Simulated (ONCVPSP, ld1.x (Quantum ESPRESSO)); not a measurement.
## Hardness and transferability of assorted potentials

Generated with ld1.x 7.5 (TM, RRKJ, ultrasoft, PAW), atompaw 4.2 or ONCVPSP 4.0.1. The cutoff is in Ry: for ld1.x and atompaw files where the sum of valence levels is converged to 10 mRy in a Bessel basis, for ONCV files where the hardest occupied wave has 1 mHa per electron of residual kinetic energy. The error is the largest all-electron minus pseudo excitation energy over each file’s own four to seven test configurations (ionisations up to +4, promotions, holes and added fractions of an electron), all of which were solved. The labels leave out finer settings (local radius, basis sizes, second energies), which also bear on the numbers. Spin-polarised tests are not counted. The rows are a selection from randomly drawn settings: files with unsolved tests, undetermined cutoffs or missed reference levels are left out.

A true bound ghost makes a file unfit for plane-wave use even where its test errors are small: the radial tests pick states by their node count and pass the ghost by.

```tsv
element	potential	cutoff (Ry)	largest error (meV)	bound ghosts
Cl	ONCV, PBEsol, scalar-relativistic, rc 1.35/1.10/1.35 (spd), local smoothed, core correction yes, reference 3s2 3p5, qcut 4.5/7.6/8.5, projectors 2/2/2	98	+51	none
Ti	ONCV, PBE, scalar-relativistic, rc 1.55/1.25/2.50 (spd), local smoothed, core correction no, reference 3s2 3p6 3d2 4s2, qcut 10.1/13.3/7.4, projectors 2/2/1	89	+179	none
Nb	TM semilocal, PBE, scalar-relativistic, rc 3.10/3.50/1.50/2.95 (spdf), local f, core correction no, reference 4d4 5s0.5 5p0.5	40	+136	none
Te	TM, LDA (PZ), non-relativistic, rc 1.90/2.15/2.15 (spd), local p, core correction no, reference 5s1 5p5	21	+305	d
Gd	ONCV, PBE, scalar-relativistic, rc 2.00/2.25/3.85/1.25 (spdf), local smoothed, core correction no, reference 4f7 5s2 5p6 5d1.5 6s1.5, qcut 7.2/5.5/3.6/12.4, projectors 2/2/1/2	144	-76	s
Hf	TM semilocal, PBE, scalar-relativistic, rc 2.40/1.65/2.85 (spd), local p, core correction no, reference 5p6 5d2 6s2 6p0	45	-204	none
Tl	ONCV, PBE, scalar-relativistic, rc 1.35/1.70/1.30 (spd), local smoothed, core correction yes, reference 5s2 5p6 5d10 6s1, qcut 7.4/6.7/8.4, projectors 2/2/2	52	-13	none
```

**Question.** Fill in the row for Rn: TM, PBE, scalar-relativistic, rc 1.50/1.95/1.35 (spd), local p, core correction yes, reference 5d10 6s2 6p4.

**Answer.** cutoff 80 Ry, largest error -439 meV, bound ghosts: none.

Time and hardware: 8 timed runs behind this took 1.9 to 4.3 s of wall time each (median 3.3 s), on one thread (processor not recorded).
